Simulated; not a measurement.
`[AlH2][O]C[SiH2]S` + `C=CF` → `C=C(F)[SiH2]S` + `C[O][AlH2]`  (formal exchange of groups at the Si–C bond)

Computed with an electronic-structure code on PBE0-D4/def2-TZVP structures; ΔE is electronic, products minus reactants. CCSD(T)/CBS is the MP2 limit (def2-TZVPP, def2-QZVPP) plus CCSD(T) − MP2 in def2-TZVPP, frozen cores. DFT in def2-TZVPP. HSE06 is defined as in plane-wave codes. One conformer a species, not always the lowest.

```tsv
level	ΔE (kcal/mol)
r2SCANh-D4	-1.5
HSE06-D4	-1.1
B2PLYP	-2.0
r2SCANh	-1.7
```

Question: What does CCSD(T)/CBS give? (Estimate.)

Answer: the program gave: -1.5 kcal/mol. The listed levels differ from it by 0.0, 0.4, -0.5, -0.2 kcal/mol.

Largest T1 diagnostic among the species: 0.013.

The D4 term adds +0.8 kcal/mol with B3LYP and +0.5 kcal/mol with PBE0; it sums over pairs of atoms, weighted by their polarisabilities, and B3LYP, whose exchange is more repulsive, gets the larger term. Leaving LDA and LC-ωPBE aside and taking each functional with its dispersion term where it has one, the values spread over 0.9 kcal/mol, from B2PLYP to PBE0-D4. LDA lies +1.2 kcal/mol from PBE without D4. In def2-TZVPP, CCSD(T) changes the Hartree–Fock value by +1.3 kcal/mol (the triples alone add +0.1 kcal/mol) and MP2 changes it by +1.2 kcal/mol.

CCSD(T)/CBS has its own doubt, a few kJ/mol and more with outer-core shells, so smaller differences from it don't rank the levels.

B3LYP here is the variant with VWN-RPA as its local correlation; programs differ in this.

Wall times of runs on species here (6 to 12 atoms): LC-wPBE/def2-TZVPP single point (3 runs), 0.9 to 2.9 s each on 4 threads; HSE06-D4/def2-TZVPP single point, 1.1 s on 2 threads; PBE0-D4/def2-TZVP relaxation (4 runs), 7 to 50 s each on 2 to 4 threads; PBE0-D4/def2-TZVP vibrational analysis (4 runs), 27 s to 2.7 min each on 2 to 4 threads. They ran on AMD EPYC 9R45 or Arm Neoverse V2 (where recorded). Some hosts were shared with other jobs. The program was a development build.
